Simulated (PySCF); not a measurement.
formate (CHO₂), SMILES O=C[O-], charge -1. Heavy atoms are numbered as in [O:1]=[CH:2][O-:3]. Hydrogens are named by the atom that carries them.

The structure is a stationary point at r2SCAN-D4/def2-TZVPD.

The numbers are results of CAM-B3LYP/def2-TZVPD in PySCF, not measurements.

Mulliken values depend strongly on the basis, most of all with diffuse functions as here. Atomic charges (e), one atom of each kind:

```csv
atom,meta-Löwdin,Mulliken,IAO
O1,[?],-0.62,-0.70
C2 (CH),[?],-0.04,0.43
H on C2,[?],0.28,-0.02
```

Task: What belongs in the gaps? (Estimate from the structure and the level; the computed values follow.)

Result: 
- O1, meta-Löwdin: -0.68
- C2 (CH), meta-Löwdin: 0.40
- H on C2, meta-Löwdin: -0.05
